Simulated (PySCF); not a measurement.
How the numbers were obtained: σ from GIAO-PBE0/pcSseg-1, geometry: GFN2-xTB, in PySCF (one conformer, relativity neglected, in vacuum, one averaged value for each set of equivalent atoms).

Chemical shifts δ = σref − σ; 1H, 13C vs TMS, all at this level. Shifts are as computed. Against solution values, carbons near 30 ppm lie about +3 ppm off and those near 130 ppm about +5 ppm; carbons on Cl a further +6 ppm. Of 1211 compounds with measured shifts, 218 miss one by over three times the rms of a fit or turn the order of signals round; such compounds aren't used in these exercises. Carbons bonded to Cl come out too deshielded. OH and NH positions are gas-phase values without hydrogen bonding to other molecules.

(1) Order these molecules by the shift of their most deshielded carbon-bound hydrogen, lowest δ first.
A. CN(C)[C@H]1C[C@H]2C[C@H]2C1
B. C/C(=C/CCN)C(Cl)Cl
C. CC(C)(C)C(=O)F

(2) Order these molecules by the shift of their most shielded carbon, lowest δ first.
A. C/C(=C/CCN)C(Cl)Cl
B. C#C/C=C\O[SiH3]
C. CC(C)(C)C(=O)F

(3) How many 13C and 1H signals does each give (equivalence by symmetry and fast rotation, but not about amide C–N or C=N bonds)? `C#C/C=C\O[SiH3]`, `C/C(=C/CCN)C(Cl)Cl`, `CN(C)[C@H]1C[C@H]2C[C@H]2C1`, `CC(C)(C)C(=O)F`

Answers

(1) C (1.33 ppm, hydrogen on a methyl carbon), A (2.55 ppm, hydrogen on an sp3 CH bonded to N), B (6.77 ppm, hydrogen on an allylic sp3 CH bonded to 2 Cl).

(2) A (19.8 ppm, allylic methyl carbon), C (28.1 ppm, methyl carbon), B (82.1 ppm, alkyne carbon).

(3) C#C/C=C\O[SiH3]: 4 C, 4 H; C/C(=C/CCN)C(Cl)Cl: 6 C, 6 H; CN(C)[C@H]1C[C@H]2C[C@H]2C1: 5 C, 7 H; CC(C)(C)C(=O)F: 3 C, 1 H.

Run times: 4 timed runs behind this (PBE0/pcSseg-1 NMR shielding; inputs of 12 to 24 atoms) needed 12 to 60 s of wall time each, on one thread of various Arm Neoverse and Intel Xeon processors (where recorded). Some hosts were shared with other jobs, which can slow a run.
